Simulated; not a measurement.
Results of a calculation; reference values are marked as such.
Species: U74+. Configuration: [Ar] (the NIST ground configuration). Level of theory: Dirac Kohn-Sham, LB94 model potential, spin-unpolarised, spherical densities, finite nucleus; Fermi nuclear charge, rms radius 5.8571 fm (a radial shooting solver on a logarithmic mesh with Libxc functionals).

Normalised radial functions P(r) = r R(r) (large component), r in bohr:

```
   r/bohr * 2s1/2, o 2p1/2, + 3p3/2 (the largest magnitude, 4.32, reaches the edge; | marks zero, & curves that meet)
 0.000547                             +o   *
0.0006069                             +o   *
0.0006788                             +o    *
0.0007532                             +o    *
0.0008425                             +o    *
0.0009349                             +o     *
 0.001046                             +o     *
  0.00116                             +o      *
 0.001287                             + o     *
  0.00144                             + o      *
 0.001598                             + o       *
 0.001787                             + o       *
 0.001983                             + o        *
 0.002218                             +  o       *
 0.002461                             +  o        *
 0.002731                             +  o         *
 0.003055                             |+  o        *
 0.003389                             |+  o         *
 0.003791                             |+   o        *
 0.004207                             |+   o        *
 0.004705                             |+    o        *
 0.005221                             |+    o        *
 0.005793                             | +    o       *
 0.006479                             | +     o     *
  0.00719                             | +      o    *
 0.008042                             |  +      o  *
 0.008923                             |  +       o*
 0.009981                             |   +      *o
  0.01107                             |    +   *    o
  0.01229                             |    +  *      o
  0.01374                             |    *+          o
  0.01525                             |  *   +          o
  0.01706                            *|       +           o
  0.01893                         *   |        +           o
  0.02117                      *      |        +             o
  0.02349                  *          |         +             o
  0.02607               *             |          +             o
  0.02916           *                 |          +              o
  0.03235        *                    |          +               o
  0.03618     *                       |          +               o
  0.04015    *                        |         +                o
  0.04491  *                          |        +                o
  0.04983  *                          |      +                o
  0.05529   *                         |    +                o
  0.06185     *                       | +                 o
  0.06862       *                    +|                o
  0.07676          *             +    |             o
  0.08517             *      +        |           o
  0.09526                 &           |        o
   0.1057              +     *        |      o
   0.1173            +         *      |    o
   0.1312           +             *   |  o
   0.1456           +              *  | o
   0.1628            +              * |o
   0.1807              +             *|o
   0.2021                 +           &
   0.2242                    +        &
   0.2488                      +      &
   0.2783                         +   &
   0.3088                          +  &
   0.3454                            +&
   0.3832                            +&
   0.4286                             &
   0.4756                             &
```

2s1/2: eigenvalue -28007 eV, 1 radial node at r = 0.0167 bohr, <r> = 0.0560 bohr, 90 % of the charge inside 0.0885 bohr. 2p1/2: eigenvalue -27326 eV, 0 radial nodes, <r> = 0.0453 bohr, 90 % of the charge inside 0.0766 bohr. 3p3/2: eigenvalue -9718.1 eV, 1 radial node at r = 0.0661 bohr, <r> = 0.145 bohr, 90 % of the charge inside 0.216 bohr.

Time and hardware: the run behind this needed 0.13 s of wall time on one thread (processor not recorded).
